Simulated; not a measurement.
Someone proposes this structure and relaxes it. [Cl4HSi2]+ (intended: bonds 4 Cl–Si, 1 H–Si, 1 Si–Si), bond Si3-Cl4 stretched by 0.9 A.

```xyz
7

Cl     2.6195    -1.2609    -0.3606
Si     1.3196     0.1843    -0.4231
Si    -1.0372    -0.0097     0.1056
Cl    -1.1967    -0.8460     2.8775
Cl    -1.7965    -1.3561    -1.1640
Cl    -1.7898     1.8161    -0.1976
H      1.8812     1.4725    -0.8379
```
Charge +1, spin multiplicity 1.

Question: What does the optimisation end at, by B3LYP (VWN5)/def2-TZVP, restricted as run?

Answer: After 43 energy evaluations the energy has fallen by 60.8 kcal/mol and the intended bonds are there. Against the start: Newly counted as bonds: Si3–Cl4 (2.90 → 2.01 Å). The end point (Cs): very flat minimum (lowest mode 6 cm⁻¹; its symmetry is not resolved).

Final geometry:
```xyz
7

Cl     2.7462    -0.6812     0.5651
Si     1.2304     0.1325    -0.4171
Si    -1.0457    -0.0623     0.2877
Cl    -1.1004    -1.1164     1.9946
Cl    -1.8940    -0.9952    -1.2894
Cl    -1.6084     1.8656     0.4859
H      1.6719     0.8572    -1.6269
```

Bonds are judged by distance (1.2 times the sum of covalent radii, 1.32 for bridging hydrogen, 1.5 where pieces are held stiffly; atoms across a flat four-ring of two O, N, S or halogen bridges, and doubly bridged s-block atoms, are not joined).

The first relaxation and Hessian took very roughly 22 core-minutes.
